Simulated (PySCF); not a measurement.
# Po: excitation energy

Po [Xe] 4f14 5d10 6s2 6p4 (3P) → Po [Xe] 4f14 5d10 6s2 6p3 7s1, s spin flipped, as a difference of total energies. All numbers are calculated (PySCF 2.14, a scalar-relativistic core potential, in aug-cc-pVQZ-PP with ECP60MDF (7s7p5d3f2g, 92 functions)). Correlated levels: valence: 5s2 5p6 5d10 frozen. The calculations carry no spin-orbit coupling.

```csv
method,excitation energy (eV)
UHF,4.381
LDA,5.070
PBE,4.949
PBE0,4.987
r2SCAN,4.791
BLYP,4.947
TPSS,4.970
PW91,4.985
B2PLYP,4.964
MP2 (valence),4.810
SCS-MP2 (valence),4.870
```

Problem. How much does correlation contribute at MP2 (valence)?

Solution. 4.810 − (4.381) = 0.429 eV, measured against UHF.

Spin-orbit coupling is strong in these open shells (close to jj coupling). The scalar numbers leave it out and a first-order estimate fails, so it can dominate the gap to the real levels.

The upper determinant mixes two multiplicities, so it lies between the two terms.

The promoted electron is Rydberg-like, and one or two diffuse shells describe it only roughly, which tends to raise the upper state.
